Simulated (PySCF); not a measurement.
Distorted geometries of [Ra(amd)]+

[Ra(amd)]+ (singlet). PySCF 2.14.0, RKS BP86, Ra CRENBL with ECP78, N def2-SVP, C def2-SVP, H def2-SVP; non-relativistic Hamiltonian with scalar-relativistic core potentials where named; density fitting; no spin-orbit coupling. Relaxed geometry:

```xyz
7

Ra    0.0000    0.0000   -0.2180
N     1.1593    0.0000    2.1136
N    -1.1593    0.0000    2.1136
C     0.0000    0.0000    2.7862
H     0.0000    0.0000    3.9018
H     1.9828    0.0000    2.7245
H    -1.9828    0.0000    2.7245
```

Problem. Order these distorted geometries by energy above the relaxed one, lowest first.
A.
```xyz
7

Ra    0.0178   -0.0428   -0.2303
N     1.1478   -0.0359    2.0991
N    -1.1534    0.0540    2.0853
C    -0.0247   -0.0043    2.7492
H     0.0083   -0.0146    3.8944
H     1.9707    0.0214    2.7928
H    -1.9666    0.0222    2.7558
```
B.
```xyz
7

Ra   -0.1284   -0.0934   -0.0224
N     0.9705   -0.2607    2.1161
N    -0.9773   -0.0451    1.9541
C     0.1305    0.0843    2.9826
H     0.0688   -0.1050    3.8387
H     1.8684    0.3682    2.5125
H    -1.9325    0.0517    2.7646
```
C.
```xyz
7

Ra   -0.0985   -0.0267   -0.0187
N     1.2924    0.1418    2.1896
N    -1.2264   -0.0342    2.0893
C     0.0176   -0.0756    2.6168
H     0.2848    0.0005    4.0355
H     1.9485   -0.1967    2.4729
H    -2.2184    0.1909    2.7608
```

Solution. A (0.13 eV), C (5.07 eV), B (6.75 eV).

Problem. Which forces (eV/Å) act in the one that lies 0.13 eV up?

Solution. 
```
Ra   0.05  0.01 -0.16
N    1.62  0.19  1.18
N   -2.21 -0.15  0.49
C    1.49  0.08  1.57
H   -0.25  0.00 -0.79
H   -1.31 -0.21 -1.35
H    0.62  0.09 -0.94
```
Forces carry noise of the integration grid, about 0.01 to 0.03 eV/Å.

No frequency check is given that shows the relaxed geometry to be a minimum.

Timing: 4 timed runs behind this (inputs of 7 atoms) needed 3.5 to 32 s of wall time each, on 2 threads of Intel Xeon Platinum 8488C (Sapphire Rapids). The hosts were shared, so the times are rough.
